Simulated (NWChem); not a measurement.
```json
[
 {"": "A", "SMILES": "[Si](F)(Cl)(F)C", "formula": "CH3ClF2Si", "geometry optimised at": "PBE-D3(BJ)/def2-SVP"},
 {"": "B", "SMILES": "C[O][Zn][OH]", "formula": "CH4O2Zn", "geometry optimised at": "PBE-D3(BJ)/def2-SVP"},
 {"": "C", "SMILES": "[Cl][SbH][Cl]", "formula": "SbHCl2", "geometry optimised at": "PBE-D3(BJ)/def2-SVP"},
 {"": "D", "SMILES": "[Cl][In]([NH]C)[Cl]", "formula": "CH4Cl2InN", "geometry optimised at": "PBE0/def2-SVP"}
]
```

### Question
Rank by dipole moment, lowest first, as NWChem gives it at BP86/def2-SVP; def2 core potentials past Kr. Flexible species stand in one conformer each, which need not be the lowest.

### Answer
B (1.72 D), A (2.36 D), C (2.77 D), D (3.15 D)
